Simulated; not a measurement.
Ideal-gas functions of C4H3BrS, SMILES `Brc1ccsc1` at 298.15 K and 1 bar, from a frequency run at PBE0-D4/def2-TZVP.

Molar mass 163.04 g/mol, point group Cs (symmetry number 1), electronic degeneracy 1, moments of inertia 70.361, 541.331, 611.692 u Å². Harmonic wavenumbers (cm⁻¹, unscaled): 191, 242, 331, 472, 611, 642, 690, 793, 834, 885, 899, 904, 1099, 1117, 1225, 1402, 1454, 1558, 3244, 3270, 3280.

Use S(trans) = R[1.5 ln M + 2.5 ln T − 1.1517]; rotational temperatures θ = 24.2544 K / I; S(rot) = R[ln(√π/σ · √(T³/θAθBθC)) + 1.5]; for each mode x = 1.438777 ν̃/T, S = R[x/(eˣ − 1) − ln(1 − e⁻ˣ)] and H = RT x/(eˣ − 1); 1 cm⁻¹ = 0.0119627 kJ/mol; R = 8.31446 J/(mol·K).

**Question.** By hand: the entropy, in J/(mol·K).

**Answer.** Translation 172.4. Rotation: θ = 0.3447, 0.0448, 0.0397 K, giving 119.0. Vibration, mode by mode: 9.28, 7.48, 5.25, 3.06, 1.80, 1.60, 1.33, 0.89, 0.76, 0.62, 0.59, 0.58, 0.26, 0.24, 0.16, 0.07, 0.06, 0.04, 0.00, 0.00, 0.00, in all 34.1. Electronic 0.0. Sum 325.5 J/(mol·K).

**Question.** By hand: H − E and G − E in kJ/mol, counted from the electronic energy.

**Answer.** Zero-point energy ½ × 25143 × 0.0119627 = 150.4; thermal vibration 6.6; translation, rotation and pV give 4 RT = 9.9. H − E = 166.9 kJ/mol, and G − E = 166.9 − 298.15 × 325.5/1000 = 69.9 kJ/mol.

Vibration gives 10 % of the entropy.

Wall-clock times of runs on this molecule (9 atoms): PBE0-D4/def2-TZVP relaxation, 46 s; PBE0-D4/def2-TZVP vibrational analysis, 3.9 min. They ran on 4 threads of Arm Neoverse V1. The hosts were shared, so the times are rough. The program was a development build.
